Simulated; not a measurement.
Saddle point of C₂H₈MgO, singlet (C₂H₆Mg ([CH3][Mg][CH3]) + H₂O → CH₄MgO ([CH3][Mg][OH]) + CH₄; bonds formed: C2–H4; dative contacts that become bonds: Mg1–O5; bonds broken: Mg1–C2, H4–O5), PBE0-D4/def2-TZVP structure:

| atom | x (Å) | y (Å) | z (Å) |
| --- | --- | --- | --- |
| Mg1 | -0.2383 | -0.1324 | -0.3356 |
| C2 | 0.7400 | 0.8992 | 1.3888 |
| C3 | -0.5639 | -2.0626 | -1.0389 |
| H4 | 0.0572 | 1.6597 | 0.2248 |
| O5 | -0.5743 | 1.7651 | -0.7180 |
| H6 | 1.7318 | 0.4365 | 1.3023 |
| H7 | 0.9238 | 1.8945 | 1.8089 |
| H8 | 0.2023 | 0.3583 | 2.1794 |
| H9 | -0.7547 | -2.0823 | -2.1171 |
| H10 | -1.4291 | -2.5296 | -0.5557 |
| H11 | 0.2932 | -2.7181 | -0.8521 |
| H12 | -0.3880 | 2.5119 | -1.2867 |

Energies are electronic, without zero-point energy. Barriers and step energies count from the start structure reached by relaxing down the imaginary mode; all methods use the PBE0-D4 structures, on which another method's saddle can fall below an end. Basis: def2-TZVPP, with def2-QZVPP for the basis limit; cores frozen in the correlated methods. The outer core shell of Li, Na, Mg and K is correlated. The def2 sets are not built for correlating such inner shells, so the correlated values are less sure here. B3LYP uses VWN-RPA correlation. Extrapolation: Hartree–Fock as exp(−7.88 √X), correlation as X^−2.97.

```json
{"method": "SPW92", "barrier (kJ/mol)": "-1.5", "step energy (kJ/mol)": "-79.8"}
{"method": "PBE-D4", "barrier (kJ/mol)": "17.8", "step energy (kJ/mol)": "-86.9"}
{"method": "BLYP-D4", "barrier (kJ/mol)": "?", "step energy (kJ/mol)": "-96.0"}
{"method": "r2SCAN-D4", "barrier (kJ/mol)": "22.1", "step energy (kJ/mol)": "-90.8"}
{"method": "B97M-V", "barrier (kJ/mol)": "40.0", "step energy (kJ/mol)": "-87.3"}
{"method": "PBE0-D4", "barrier (kJ/mol)": "28.1", "step energy (kJ/mol)": "-84.3"}
{"method": "B3LYP-D4", "barrier (kJ/mol)": "33.3", "step energy (kJ/mol)": "-93.2"}
{"method": "r2SCAN0-D4", "barrier (kJ/mol)": "30.3", "step energy (kJ/mol)": "-87.6"}
{"method": "BHLYP-D4", "barrier (kJ/mol)": "45.9", "step energy (kJ/mol)": "-91.2"}
{"method": "CAM-B3LYP-D4", "barrier (kJ/mol)": "34.0", "step energy (kJ/mol)": "-92.7"}
{"method": "wB97X-V", "barrier (kJ/mol)": "36.7", "step energy (kJ/mol)": "-89.8"}
{"method": "wB97M-V", "barrier (kJ/mol)": "?", "step energy (kJ/mol)": "-86.6"}
{"method": "B2PLYP", "barrier (kJ/mol)": "?", "step energy (kJ/mol)": "-92.7"}
{"method": "PBE-QIDH", "barrier (kJ/mol)": "34.6", "step energy (kJ/mol)": "-85.5"}
{"method": "RPA on PBE", "barrier (kJ/mol)": "40.4", "step energy (kJ/mol)": "-84.3"}
{"method": "HF", "barrier (kJ/mol)": "76.8", "step energy (kJ/mol)": "-90.4"}
{"method": "MP2", "barrier (kJ/mol)": "34.1", "step energy (kJ/mol)": "-90.4"}
{"method": "CCSD", "barrier (kJ/mol)": "46.4", "step energy (kJ/mol)": "-86.3"}
{"method": "CCSD(T)", "barrier (kJ/mol)": "40.3", "step energy (kJ/mol)": "-85.5"}
```

Task: Fill in the withheld barriers. (Judge from chemistry; the value comes from the calculation.)

Result: By the calculation: BLYP-D4 26.1; B2PLYP 35.7; wB97M-V 37.7 kJ/mol. Each is the energy of the saddle less that of the start structure, by the same method.

For comparison, the barrier by CCSD(T) at an estimated basis limit (MP2 extrapolated from triple and quadruple zeta, plus CCSD(T) − MP2 in triple zeta) is 36.5 kJ/mol.

No T1 diagnostic of these runs exceeds 0.011.

Labels in which every atom is bracketed show which atoms are joined, not bond orders.

For scale, one of the runs: CCSD(T)/def2-TZVPP, 237 basis functions, launched by `dft run in.yaml --threads 4 --pin off --events-out ev --progress --plain --max-ram 9574MiB`. Time: 74 s of wall clock on 4 CPU threads of an Intel Xeon Platinum 8375C; the host was shared. Peak host memory: 4.9 GiB.
